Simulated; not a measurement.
```yaml
crystal:
  periodic: [false, false, false]
  atoms:
    - {symbol: Mg, position_ang: [-0.293764, 1.167182, 1.139044]}
    - {symbol: Mg, position_ang: [-0.915872, -0.903424, -1.049230]}
    - {symbol: Te, position_ang: [2.259785, 0.730222, 0.602270]}
    - {symbol: Te, position_ang: [-2.687553, 0.587464, 0.205450]}
    - {symbol: Te, position_ang: [1.637415, -1.581443, -0.897524]}
basis:
  gaussian: {orbitals: STO-3G}
hamiltonian: {xc: {name: wB97X-D}}
scf: {omitted_lower_state_checks: [starts]}
output: {forces: true}
```

```sh
$ dft run in.yaml --threads 4 --pin off --events-out ev --progress --plain --max-ram 8704MiB
```

Output, abridged:

```
Error: YAML parse error: error: line 11 column 19: hamiltonian.xc: no functional is named "wB97X-D"; the names, which are not case-sensitive, are SVWN5, SPW92, PBE, PBE0, PBEsol, revPBE, revPBE0, RPBE, rPW86-PBE, HSE06, wPBEh, LC-wPBE, HISS, HF, BLYP, B3LYP, B3LYP5, BHLYP, CAM-B3LYP, r2SCAN, r2SCANh, r2SCAN0, r2SCAN50, B97, wB97, wB97X, wB97X-V, B97M-V, wB97M-V, B2PLYP, B2GP-PLYP, PBE0-DH, PBE-QIDH
 9 | basis:
10 |   gaussian: {orbitals: STO-3G}
11 | hamiltonian: {xc: {name: wB97X-D}}
12 | scf: {omitted_lower_state_checks: [starts]}
13 | output: {forces: true}
```

(1) What is wrong with this run?

## Answers

(1) The method's name isn't one that the program takes here. The program refused the input.

Cost: the calculation behind this (5 atoms in its input) lasted 0.05 s of wall time on 4 threads of Arm Neoverse V2. The host was shared with other jobs. The program was a development build.
